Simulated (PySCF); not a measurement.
**Two-photon absorption: SMILES C[Se]C1=CC=CC1=C1C=C1, C9H8Se**

Molfile (atoms numbered from 1):
```
C9H8Se
     RDKit          3D

 18 19  0  0  0  0  0  0  0  0999 V2000
    2.8843   -0.3936   -0.0406 C   0  0  0  0  0  0  0  0  0  0  0  0
    1.1244   -1.1943   -0.0008 Se  0  0  0  0  0  2  0  0  0  0  0  0
    0.1137    0.3732   -0.2872 C   0  0  0  0  0  0  0  0  0  0  0  0
    0.5266    1.6697   -0.4501 C   0  0  0  0  0  0  0  0  0  0  0  0
   -0.6448    2.5046   -0.6396 C   0  0  0  0  0  0  0  0  0  0  0  0
   -1.7692    1.7321   -0.5941 C   0  0  0  0  0  0  0  0  0  0  0  0
   -1.3449    0.3596   -0.3714 C   0  0  0  0  0  0  0  0  0  0  0  0
   -2.1286   -0.7376   -0.2609 C   0  0  0  0  0  0  0  0  0  0  0  0
   -2.2943   -2.1395   -0.0745 C   0  0  0  0  0  0  0  0  0  0  0  0
   -3.3848   -1.4018   -0.2453 C   0  0  0  0  0  0  0  0  0  0  0  0
    2.9859    0.3430    0.7679 H   0  0  0  0  0  0  0  0  0  0  0  0
    3.6085   -1.2053    0.1088 H   0  0  0  0  0  0  0  0  0  0  0  0
    3.0623    0.0841   -1.0135 H   0  0  0  0  0  0  0  0  0  0  0  0
    1.5545    2.0306   -0.4415 H   0  0  0  0  0  0  0  0  0  0  0  0
   -0.6140    3.5841   -0.7939 H   0  0  0  0  0  0  0  0  0  0  0  0
   -2.8035    2.0567   -0.7016 H   0  0  0  0  0  0  0  0  0  0  0  0
   -1.8452   -3.1162    0.0925 H   0  0  0  0  0  0  0  0  0  0  0  0
   -4.4693   -1.3512   -0.3181 H   0  0  0  0  0  0  0  0  0  0  0  0
  1  2  1  0
  2  3  1  0
  3  4  2  0
  4  5  1  0
  5  6  2  0
  6  7  1  0
  7  8  2  3
  8  9  1  0
  9 10  2  0
  7  3  1  0
 10  8  1  0
  1 11  1  0
  1 12  1  0
  1 13  1  0
  4 14  1  0
  5 15  1  0
  6 16  1  0
  9 17  1  0
 10 18  1  0
M  END
```

Computed with TDDFT CAM-B3LYP/aug-cc-pVDZ excited states, vertical, gas phase (PySCF 2.14.0). Geometry: PBE0-D3(BJ)/def2-SVP.

The calculation is non-relativistic, which matters for the atoms heavier than Zn.

(1) Give the one- and two-photon strengths of the lowest singlets.

## Answers

(1) δ for parallel linear polarisation; σ at the peak of a Lorentzian of half width 0.1 eV, single beam; Ω is circular over linear.
```
state  E (eV)      f  photon λ (nm)  δ (au)  σ (GM)     Ω                                 main
   S1    3.51  0.068            707     188    0.84  0.89     HOMO→LUMO+1 0.80, HOMO→LUMO 0.17
   S2    3.73  0.002            666    10.2    0.05  0.96     HOMO→LUMO 0.76, HOMO→LUMO+1 0.17
   S3    4.25  0.002            583    55.5    0.37  1.50  HOMO→LUMO+3 0.52, HOMO→LUMO+10 0.11
   S4    4.27  0.013            581    57.6    0.38  1.47                     HOMO−1→LUMO 0.89
   S5    4.61  0.024            537     119    0.93  1.50   HOMO→LUMO+2 0.53, HOMO→LUMO+5 0.20
   S6    4.74  0.000            523     261    2.14  1.50   HOMO→LUMO+4 0.67, HOMO→LUMO+5 0.11
```

Among these, the strongest one-photon state is S1, the strongest two-photon state S6, with a dipole change of 1.6 D (relaxed, norm of the difference vector).

Cost: the PySCF run behind this (18 atoms in its input) needed 3.3 min of wall time on one thread of Arm Neoverse V1. The host was shared, so the time is rough.
